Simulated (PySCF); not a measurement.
C$_{5}$H$_{5}$, charge +1, a five-membered ring with one CH$_{2}$ and one carbon without hydrogen (not the cyclopentadienyl cation), geometry from GFN2-xTB (a state made from the parent by changing its charge). It is run as a singlet, which may not be its ground state.

Here is a job for PySCF.
```python
from pyscf import gto, scf, dft

mol = gto.M(
    atom='''
C     0.500745    0.818192   -0.329882
C    -0.705862    1.170094   -0.088733
C    -1.009651   -0.279132    0.338490
C     0.262979   -1.107492    0.193110
C     1.271335   -0.335880   -0.262403
H    -1.359705    2.012629   -0.113411
H    -1.348749   -0.270467    1.378817
H    -1.802422   -0.671869   -0.305416
H     0.292823   -2.155447    0.434830
H     2.300774   -0.509533   -0.498311
''',
    basis='sto-3g',
    charge=1,
    spin=0,
    verbose=4,
)

mf = dft.RKS(mol)
mf.xc = 'pbe'
mf.kernel()
```

Problem. What does this run give for the Mulliken (on the basis functions themselves) charges in atom order?

Solution. 
Mulliken (on the basis functions themselves) charges in atom order: C1 0.24, C2 -0.05, C3 -0.13, C4 0.00, C5 -0.06, H6 0.22, H7 0.20, H8 0.20, H9 0.19, H10 0.20
